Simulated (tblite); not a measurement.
Compound: C6H11OPSi.
Cartesian coordinates in Å at the GFN2-xTB level; atoms count from 1:
```
atom  x, y, z in Å
C1     2.5357    0.3846    0.7499
C2     2.2222   -0.4076   -0.2673
C3     0.8677   -0.7007   -0.7023
C4     0.6453   -1.4452   -1.7884
Si5   -0.5836   -0.0656    0.3424
P6    -0.5088   -0.6751    2.5110
C7    -1.2495    1.6953   -0.0087
C8    -2.4425    0.9442   -0.5901
O9    -2.0605   -0.4092   -0.3525
H10    1.7807    0.8761    1.3429
H11    3.5592    0.5737    1.0257
H12    3.0101   -0.8797   -0.8424
H13    1.4538   -1.8447   -2.3826
H14   -0.3538   -1.6728   -2.1176
H15    0.6392   -1.4310    2.3689
H16   -1.3370   -1.7686    2.3299
H17   -1.5032    2.3050    0.8516
H18   -0.7193    2.3022   -0.7337
H19   -2.5761    1.0908   -1.6625
H20   -3.3848    1.1391   -0.0770
```

Computed with GFN2-xTB (tblite): harmonic, unscaled wavenumbers at the GFN2-xTB geometry, gas phase. This tight-binding method is rough: wavenumbers can miss measured ones by several per cent, in bad cases by 10 to 20. Modes of hydrogen on phosphorus can be 10 to 20 % off. One conformer, not necessarily the lowest.

Harmonic wavenumbers (cm⁻¹): 32.9, 70.2, 79.9, 96.1, 111.2, 123.7, 156.8, 199.0, 213.7, 314.0, 362.4, 410.5, 498.1, 565.1, 601.6, 636.2, 660.8, 708.5, 720.9, 740.4, 750.7, 859.6, 888.5, 889.5, 909.4, 927.2, 1000.9, 1007.3, 1014.5, 1053.9, 1132.8, 1135.5, 1157.5, 1189.1, 1241.9, 1283.1, 1287.4, 1394.0, 1413.3, 1455.4, 1489.6, 1625.5, 1671.3, 2312.1, 2392.1, 2959.8, 2977.1, 3035.8, 3036.3, 3040.7, 3069.7, 3087.3, 3124.6, 3126.1.

A = 1349, B = 1032, C = 772.4 MHz; mass 158.032 u (most abundant isotopes); point group C1, symmetry number 1.

Task: Zero-point energy?

Result: Half the sum of the wavenumbers: 33121 cm⁻¹ = 396.21 kJ/mol.

Task: Give the ideal-gas entropy at 350 K and 1 bar in the rigid-rotor, harmonic-oscillator model (classical rotation).

Result: Translation 175.33, rotation 127.86, vibration 187.30: S = 490.5 J/(mol K).

Task: And Cp and H(350 K) − H(0)?

Result: Cp = 208.13 J/(mol K), of which vibrations give 174.87 (their classical limit is 54 R = 449.0); H(350 K) − H(0) = 44.18 kJ/mol without the zero-point energy, 32.54 from vibrations.

Task: Which modes carry the vibrational entropy at 350 K?

Result: 32.9 cm⁻¹: 24.96; 70.2 cm⁻¹: 18.68; 79.9 cm⁻¹: 17.61; 96.1 cm⁻¹: 16.09; 111.2 cm⁻¹: 14.90; 123.7 cm⁻¹: 14.03 J/(mol K); the other 48 give 81.05 together.

Task: What must be added to the electronic energy to get the Gibbs energy at 350 K and 1 bar?

Result: ZPE + [H(350 K) − H(0)] − T·S = 396.21 + 44.18 − 171.67 = 268.72 kJ/mol.

Hindered rotation and anharmonicity are outside this model. Other conformers, if any are populated, would add a mixing term that is left out. The structure is chiral; the term R ln 2 for an equal mix with its mirror image is left out.

Cost: the GFN2-xTB harmonic vibrations run behind this (20 atoms in its input) took 1.8 s of wall time on one thread of Intel Xeon Platinum 8259CL. The host was shared with other jobs, which can slow a run.
